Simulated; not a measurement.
A nudged elastic band was laid between two geometries of CH2BOS (6 atoms, charge 0, multiplicity 2).

The calculation used UKS PBE-D4/def2-SVP.

| Quantity | Value |
| --- | --- |
| movable images | 9 |
| climbing image | yes |
| spring | 5.0 eV/Å² |
| optimiser | quadratic models (default) |
| start path | through a guess of the saddle point |
| force threshold | 0.03 eV/Å |
| iteration limit | 60 |
| end points | relaxed |

Initial state:

```xyz
6
Properties=species:S:1:pos:R:3
O 0.286 -0.734 -2.007
B 0.154 -0.426 -0.711
C 0.024 -0.127 0.619
S -0.066 -0.011 2.259
H 0.094 0.001 -2.618
H -0.492 1.296 2.458
```

Final state:

```xyz
6
Properties=species:S:1:pos:R:3
O 0.049 -0.008 -1.645
B 0.009 -0.004 -0.296
C -0.233 0.615 0.987
S 0.325 -1.082 1.205
H 0.343 -0.857 -2.018
H -0.494 1.336 1.767
```

(1) What changes between the two ends?

(2) Give the energies along the band, and the barrier.

(3) What is the geometry of the highest image?

## Answers

(1) Bonds broken: S4–H6. Bonds formed: B2–S4, C3–H6.

(2) The forces met the threshold. The highest image is number 2 of 0 to 10, 115.2 kJ/mol above the first end and 265.7 kJ/mol above the last; the last end lies 150.5 kJ/mol below the first. The profile has 2 maxima (images 2, 9) with wells between them (image 7): this band takes more than one step, which may be the mechanism or a detour left from its start path. A vibrational analysis at the climbing image gives one clearly imaginary mode, 1274i cm⁻¹: a first-order saddle point.

```
image  path coordinate (Å)  energy (kJ/mol)  S4–H6 (Å)  B2–S4 (Å)  C3–H6 (Å)
    0                 0.00              0.0       1.39       3.01       2.38
    1                 0.69             15.0       1.37       2.99       2.22
    2                 1.38            115.2       1.46       3.09       1.45
    3                 1.98              7.8       2.08       3.06       1.12
    4                 2.58            -45.7       2.39       2.95       1.12
    5                 3.19            -70.0       2.48       2.74       1.11
    6                 3.79            -99.5       2.56       2.25       1.09
    7                 4.39           -148.3       2.62       1.87       1.09
    8                 5.00           -131.1       2.60       1.89       1.10
    9                 5.60           -131.0       2.62       1.90       1.09
   10                 6.20           -150.5       2.61       1.87       1.09
```

(3) 
```xyz
6
Properties=species:S:1:pos:R:3:forces:R:3
O 0.309 -0.563 -1.861 0.00 0.00 0.00
B 0.196 -0.387 -0.538 0.00 0.00 0.00
C 0.079 -0.207 0.820 0.00 0.00 0.00
S -0.069 0.024 2.514 0.00 0.00 0.00
H -0.028 0.175 -2.402 0.00 0.00 0.00
H -0.487 0.958 1.468 0.00 0.00 0.00
```

Run time: 3.3 min on 2 threads of Intel(R) Xeon(R) 6975P-C (Granite Rapids), with other jobs on the host, peak memory 0.17 GiB.
